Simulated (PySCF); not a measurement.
CaF2, singlet, geometry from GFN2-xTB (such geometries of metal compounds can be far from the true shape).

Here is a job for PySCF.
```python
from pyscf import gto, scf

mol = gto.M(
    atom='''
Ca    0.484637   -0.079697   -0.181770
F    -0.725348    1.235638   -0.799189
F    -0.351624   -1.058533    1.203122
''',
    basis='def2-svp',
    charge=0,
    spin=0,
    verbose=4,
)

mf = scf.RHF(mol)
mf = mf.density_fit(auxbasis='def2-universal-jkfit')
mf.kernel()
```

**Question.** What is the computed nuclear repulsion energy (DF-HF/def2-SVP (PySCF))?

**Answer.** 114.7209 Eh

**Question.** Estimate the dipole moment that DF-HF/def2-SVP returns for this input.

**Answer.** 8.01 D

**Question.** What is the computed HOMO-LUMO gap (DF-HF/def2-SVP)?

**Answer.** 13.55 eV

**Question.** Give the Mulliken (on the basis functions themselves) charges in atom order at the level DF-HF/def2-SVP.

**Answer.** Ca1 1.34, F2 -0.67, F3 -0.67
